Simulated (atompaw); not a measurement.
# Pseudopotential generation for lawrencium: PAW (atompaw), PBE, scalar-relativistic.

- Element: lawrencium
- Generator: atompaw 4.2.0.5
- Type: PAW
- Functional: PBE
- Relativity: scalar-relativistic
- Frozen core: [Xe] 4f14 5d10
- Valence charge: 25
- Reference configuration: 5f13 6s2 6p6 6d1 7s2 7p1
- Partial waves: 6s (bound): rc 1.55 bohr; 7s (bound): rc 3.00 bohr; 6p (bound): rc 2.65 bohr; 7p (bound): rc 2.50 bohr; 6d (bound): rc 3.00 bohr; 6d channel at 0.55 Ry: rc 3.00 bohr; 5f (bound): rc 0.90 bohr; 5f channel at -0.95 Ry: rc 0.90 bohr
- Local potential: bessel scheme, radius 2.30 bohr
- Core correction: smooth core density matched at 2.30 bohr
- Augmentation charge: sinc compensation charge, radius 2.55 bohr; PAW radius 3.00 bohr; waves and projectors: custom rrkj gramschmidtortho

Task: Estimate the cutoffs (Ry, on a coarse ladder) from which the occupation-weighted sum of valence levels, in a spherical-Bessel basis at the reference potential, stays within 10 and 1 mRy of its value at 400 Ry.

Result: 260 Ry and over 300 Ry.

Task: What does a ghost test show?

Result: No extra level below or beside the all-electron valence levels (s, p, d, f tested).

Task: Is the overlap operator S = 1 + Σ q|β⟩⟨β| positive definite (Bessel basis up to 400 Ry)?

Result: Yes: its lowest eigenvalue is 0.06 (p channel).

Task: Which valence shell sets the plane-wave cutoff?

Result: 5f: its level needs 260 Ry to come within 1 mRy, against 25 Ry for 6s.

Timing: the atompaw run behind this took 15 s of wall time on one thread (processor not recorded).
